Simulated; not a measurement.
All-electron atom: Bk+ in [Hg] 5f11 6p4 7s1 (not the ground configuration). Calculated with a radial shooting solver on a logarithmic mesh with Libxc functionals: Dirac Kohn-Sham, PBE, spin-unpolarised, spherical densities, finite nucleus; open shells fill j = l - 1/2 first; Fermi nuclear charge, rms radius 5.82 fm (estimated from 0.836 A^(1/3) + 0.57 fm).

Radial electron density D(r) = 4 pi r^2 rho(r):

| r (bohr) | D(r) (e/bohr) |
|---|---|
| 0.0007114 | 19.91 |
| 0.0008348 | 24.47 |
| 0.0009797 | 29.93 |
| 0.001141 | 36.05 |
| 0.001338 | 43.59 |
| 0.001571 | 52.32 |
| 0.001843 | 62.29 |
| 0.002163 | 73.46 |
| 0.002538 | 85.68 |
| 0.002979 | 98.67 |
| 0.003496 | 112.0 |
| 0.004102 | 124.9 |
| 0.004775 | 136.1 |
| 0.005604 | 145.8 |
| 0.006576 | 152.5 |
| 0.007717 | 155.3 |
| 0.009056 | 154.1 |
| 0.01063 | 149.4 |
| 0.01247 | 142.8 |
| 0.01464 | 137.0 |
| 0.01718 | 135.2 |
| 0.01999 | 139.3 |
| 0.02346 | 150.7 |
| 0.02754 | 166.8 |
| 0.03231 | 182.2 |
| 0.03792 | 190.0 |
| 0.0445 | 185.9 |
| 0.05222 | 172.2 |
| 0.06128 | 158.1 |
| 0.07191 | 155.2 |
| 0.08372 | 166.0 |
| 0.09825 | 182.3 |
| 0.1153 | 185.8 |
| 0.1353 | 166.8 |
| 0.1588 | 136.8 |
| 0.1863 | 119.7 |
| 0.2187 | 125.4 |
| 0.2566 | 137.4 |
| 0.3011 | 130.9 |
| 0.3505 | 103.6 |
| 0.4114 | 70.71 |
| 0.4827 | 51.66 |
| 0.5665 | 46.86 |
| 0.6648 | 44.90 |
| 0.7801 | 38.72 |
| 0.9155 | 29.89 |
| 1.074 | 21.99 |
| 1.261 | 16.05 |
| 1.468 | 11.58 |
| 1.722 | 7.648 |
| 2.021 | 4.609 |
| 2.372 | 2.595 |
| 2.784 | 1.450 |
| 3.267 | 0.8452 |
| 3.833 | 0.5003 |
| 4.498 | 0.2749 |
| 5.279 | 0.1288 |
| 6.146 | 0.05096 |
| 7.212 | 0.01455 |
| 8.463 | 0.002952 |
| 9.932 | 0.0004045 |

D(r) has 4 maxima, at r = 0.00797, 0.0388, 0.110, 0.267 bohr, and minima at 0.0168, 0.0685, 0.192 bohr, inside which lie 2.11, 10.83, 30.25 electrons.

The calculation behind this took 0.2 s of wall time on one thread (processor not recorded).
